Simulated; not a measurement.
Rn, configuration [Rn]. All-electron calculation, scalar-relativistic Kohn-Sham, PBEsol, spin-polarised, spherical densities, finite nucleus; Fermi nuclear charge, rms radius 5.6915 fm. Program: a radial shooting solver on a logarithmic mesh with Libxc functionals.

Radial electron density D(r) = 4 pi r^2 rho(r):

```
   r/bohr * D(r) (the largest magnitude, 165, reaches the edge; | marks zero)
  0.00107 |     *
 0.001246 |      *
  0.00145 |        *
 0.001688 |         *
 0.001949 |           *
 0.002269 |              *
 0.002642 |                 *
 0.003076 |                    *
 0.003581 |                       *
 0.004168 |                           *
 0.004853 |                              *
 0.005649 |                                 *
 0.006577 |                                    *
 0.007656 |                                      *
 0.008913 |                                       *
  0.01038 |                                       *
  0.01208 |                                       *
  0.01406 |                                     *
  0.01637 |                                   *
  0.01906 |                                   *
  0.02201 |                                   *
  0.02562 |                                      *
  0.02983 |                                           *
  0.03473 |                                                *
  0.04043 |                                                    *
  0.04707 |                                                      *
  0.05479 |                                                    *
  0.06379 |                                               *
  0.07426 |                                           *
  0.08645 |                                          *
   0.1006 |                                              *
   0.1172 |                                                  *
   0.1364 |                                                   *
   0.1588 |                                             *
   0.1848 |                                     *
   0.2152 |                              *
   0.2485 |                              *
   0.2893 |                                  *
   0.3368 |                                   *
   0.3921 |                               *
   0.4565 |                      *
   0.5314 |               *
   0.6186 |           *
   0.7202 |          *
   0.8384 |        *
   0.9761 |       *
    1.136 |    *
    1.323 |   *
     1.54 |  *
    1.793 | *
    2.087 | *
     2.43 |*
    2.806 |*
    3.267 *
    3.803 *
    4.427 *
    5.154 *
        6 *
    6.985 *
    8.132 *
```

D(r) has 4 maxima, at r = 0.00973, 0.0467, 0.129, 0.326 bohr, and minima at 0.0192, 0.0824, 0.233 bohr, inside which lie 1.86, 10.91, 30.16 electrons.

Cost: the calculation behind this took 0.34 s of wall time on one thread (processor not recorded).
